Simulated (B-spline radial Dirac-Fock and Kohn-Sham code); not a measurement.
X-ray form factors of rutherfordium in several charge states

Calculated with a radial B-spline solver, using Dirac-Fock densities.

Configurations: Rf⁷³⁺ [Ar] 3d10 4s2 4p1; Rf⁷⁴⁺ [Ar] 3d10 4s2; Rf⁷⁵⁺ [Ar] 3d10 4s1; Rf⁷⁶⁺ [Ar] 3d10. The first column is f₀ of Rf⁷³⁺, the others are differences from it.

```
s (Å⁻¹)   Rf⁷³⁺  Δ Rf⁷⁴⁺  Δ Rf⁷⁵⁺  Δ Rf⁷⁶⁺
      0  31.000   -1.000   -2.000   -3.000
    0.1  30.962   -0.995   -1.990   -2.985
    0.2  30.849   -0.979   -1.960   -2.941
    0.3  30.663   -0.953   -1.911   -2.870
    0.4  30.405   -0.918   -1.844   -2.771
    0.5  30.080   -0.874   -1.761   -2.649
    0.7  29.244   -0.765   -1.554   -2.345
    0.9  28.196   -0.638   -1.309   -1.984
    1.1  26.983   -0.503   -1.048   -1.596
    1.4  24.962   -0.311   -0.667   -1.029
```
